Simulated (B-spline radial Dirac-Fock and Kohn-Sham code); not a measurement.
## What relativity does to the binding energies of Th³⁺

System: the Th³⁺ ion, configuration [Rn] 5f1.

Both columns are ΔSCF binding energies of the configuration average from an atomic code on a B-spline grid: non-relativistic Hartree-Fock with a point nucleus, and Dirac-Fock with a finite nucleus and the Coulomb interaction alone, averaged over the two j levels with weights 2j+1.

```
shell  Hartree-Fock (eV)  Dirac-Fock (eV)  shift (eV)  shift (%)
   1s            96566.1         110351.5   +13785.32     +14.28
   2s            16814.2          20598.2    +3784.00     +22.50
   2p            16228.8          17525.2    +1296.45      +7.99
   3s             4271.4           5238.1     +966.78     +22.63
   3p             3987.3           4355.2     +367.94      +9.23
   3d             3462.2           3430.7      -31.48      -0.91
   4s             1111.0           1367.9     +256.89     +23.12
   4p              980.1           1071.4      +91.30      +9.32
   4d              738.0            724.0      -13.96      -1.89
   4f              402.3            366.2      -36.10      -8.97
   5s              268.9            326.4      +57.48     +21.38
   5p              217.0            232.6      +15.64      +7.21
   5d              125.4            118.0       -7.35      -5.86
   5f              32.96            26.44       -6.52     -19.79
   6s              63.04            73.61      +10.57     +16.77
   6p              46.23            48.08       +1.85      +4.00
```

Relativity binds 1s, 2s, 2p, 3s, 3p, 4s, 4p, 5s, 5p, 6s, 6p more strongly, among those listed most of all 4s in relative terms, and 3d, 4d, 4f, 5d, 5f more weakly, because the contracted s and p shells screen the nucleus better.

Values without a named source are computed, but for edge energies of neutral atoms, which are taken from tables.
